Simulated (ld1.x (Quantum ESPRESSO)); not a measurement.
# nickel (Ni) TM: all-electron and pseudo phase curves

nickel, norm-conserving Troullier–Martins (Kleinman–Bylander form), made with ld1.x (Quantum ESPRESSO) 7.5 (PW91, scalar-relativistic). Core [Ar], reference 3d8 4s2 4p0. Waves: 4p (bound, empty): rc 3.15 bohr; 3d (bound): rc 1.00 bohr; 4s (bound): rc 2.15 bohr. Local part: the s channel. Core correction: a·sin(br)/r model core, default radius (core density twice the valence density).

The phase is arctan(r·u′/u) with u = r·R(r), unwrapped; energies in Ry, scanned from -3 to 5 Ry. A pole is an energy at which the radial function vanishes at the test radius. The pseudo phase is shifted by a multiple of π to meet the all-electron one at the reference energy, and phase errors are pseudo minus all-electron; the curves can meet again beyond the range given. Levels narrower than the energy grid can be missing from the lists of poles.

Task: For each channel, where are the poles, and over which energies does the pseudopotential scatter like the atom?

Result:

```
channel  radius (bohr)  reference energy (Ry)  poles, all-electron  poles, pseudo  unbroken range about the reference energy with phases within 0.05 rad  phase error 1 Ry above the reference energy (rad)
      s           3.40                  -0.42           0.09, 4.21     0.09, 3.82                                                              below 1.4                                             -0.004
      p           3.40                  -0.09                 0.81           0.81                                                              below 2.3                                             -0.002
      d           3.40                  -0.66          -0.64, 2.13    -0.64, 2.42                                                              below 0.4                                             +0.036
```

Phases in the s channel:

| E (Ry) | all-electron | pseudo |
| --- | --- | --- |
| -3.00 | 1.384 | 1.384 |
| -2.76 | 1.374 | 1.374 |
| -2.52 | 1.362 | 1.362 |
| -2.28 | 1.347 | 1.347 |
| -2.04 | 1.329 | 1.329 |
| -1.80 | 1.304 | 1.304 |
| -1.56 | 1.271 | 1.270 |
| -1.32 | 1.219 | 1.219 |
| -1.08 | 1.128 | 1.127 |
| -0.84 | 0.916 | 0.916 |
| -0.60 | 0.125 | 0.124 |
| -0.36 | -1.107 | -1.107 |
| -0.12 | -1.450 | -1.451 |
| 0.12 | -1.583 | -1.585 |
| 0.36 | -1.664 | -1.666 |
| 0.60 | -1.730 | -1.733 |
| 0.84 | -1.798 | -1.804 |
| 1.08 | -1.884 | -1.899 |
| 1.32 | -2.019 | -2.053 |
| 1.56 | -2.283 | -2.385 |
| 1.80 | -2.906 | -3.182 |
| 2.04 | -3.775 | -3.982 |
| 2.28 | -4.210 | -4.313 |
| 2.52 | -4.400 | -4.462 |
| 2.76 | -4.501 | -4.547 |
| 3.00 | -4.564 | -4.602 |
| 3.24 | -4.609 | -4.642 |
| 3.48 | -4.642 | -4.674 |
| 3.72 | -4.669 | -4.702 |
| 3.96 | -4.691 | -4.727 |
| 4.20 | -4.712 | -4.751 |
| 4.44 | -4.730 | -4.776 |
| 4.68 | -4.748 | -4.805 |
| 4.92 | -4.766 | -4.840 |

The calculation behind this took 1.1 s of wall time on one thread (processor not recorded).
